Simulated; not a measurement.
Dy10+, configuration [Kr] 4d10 4f(5/2: 6, 7/2: 0) 5s2 5p(1/2: 1, 3/2: 1) (not the ground configuration). Method: Dirac Kohn-Sham, BLYP, spin-unpolarised, spherical densities, finite nucleus; Fermi nuclear charge, rms radius 5.2218 fm; computed with a radial shooting solver on a logarithmic mesh with Libxc functionals.

X-ray form factor f0, the Fourier transform of the density (f0(0) = 56):

sin(theta)/lambda (1/angstrom)  f0 (electrons)
0.05                                    55.682
0.1                                     54.754
0.15                                    53.287
0.2                                     51.385
0.25                                    49.171
0.3                                     46.768
0.4                                     41.814
0.5                                     37.133
0.6                                     32.992
0.8                                     26.431
1                                       21.826
1.25                                    18.101
1.5                                     15.707
2                                       12.157

Run time: the calculation behind this took 0.22 s (wall time) on one thread (processor not recorded).
